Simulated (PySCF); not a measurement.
Compound: 4-bromobenzonitrile, C₇H₄BrN.
Bonds: N1–C2 (triple), C2–C3, C3–C4 (aromatic), C4–C5 (aromatic), C5–C6 (aromatic), C6–Br7, C6–C8 (aromatic), C8–C9 (aromatic), C3–C9 (aromatic). Hydrogens: H10 on C4; H11 on C5; H12 on C8; H13 on C9.

A PySCF run (density fitting, gas phase, GFN2-xTB geometry) gave HOMO -6.61 eV, LUMO -2.62 eV, dipole 3.06 D and E = -2912.171 Eh.

Task: Which of these levels was it?
A. HF/pcSseg-1
B. KT3/pcSseg-1
C. PBE0/def2-SVPD
D. PBE0/pcSseg-1
E. PBE0/def2-SVP

Result: B. It is KT3/pcSseg-1. All candidates on this geometry:

```tsv
level and settings	kind	basis functions	SCF cycles	E (Eh)	HOMO (eV)	LUMO (eV)	dipole (D)
KT3/pcSseg-1, energy threshold 1e-07 Eh	GGA	197	10	-2912.1710	-6.61	-2.62	3.06
PBE0/def2-SVPD	global hybrid	233	13	-2896.8317	-7.68	-1.95	3.07
PBE0/pcSseg-1	global hybrid	197	13	-2897.0476	-7.67	-1.91	3.07
PBE0/def2-SVP, grid level 1, fitting basis def2-universal-jkfit	global hybrid	164	11	-2896.8164	-7.55	-1.79	2.97
HF/pcSseg-1, grid level 3, energy threshold 1e-11 Eh	Hartree–Fock	197	15	-2893.9058	-9.74	1.56	3.07
```

The nearest other candidate, by the summed differences of HOMO and LUMO, is PBE0/def2-SVPD: its HOMO differs by -1.07 eV and its LUMO by +0.67 eV. Cycle counts include a coarse-grid stage where the run had one. KT3 was designed for NMR shieldings or shifts; total energies of different functionals aren't comparable.

Wall time of the runs with 13 atoms in the input: PBE0/def2-SVP NMR shielding, 14 s; HF/pcSseg-1 NMR shielding, 19 s; KT3/pcSseg-1 indirect spin-spin coupling, 28 s; PBE0/pcSseg-1 NMR shielding, 30 s; TDDFT PBE0/def2-SVPD, 46 s. They ran on one thread of Arm Neoverse V1. Each time covers all that its run computed. The hosts were shared with other jobs, which can slow a run.
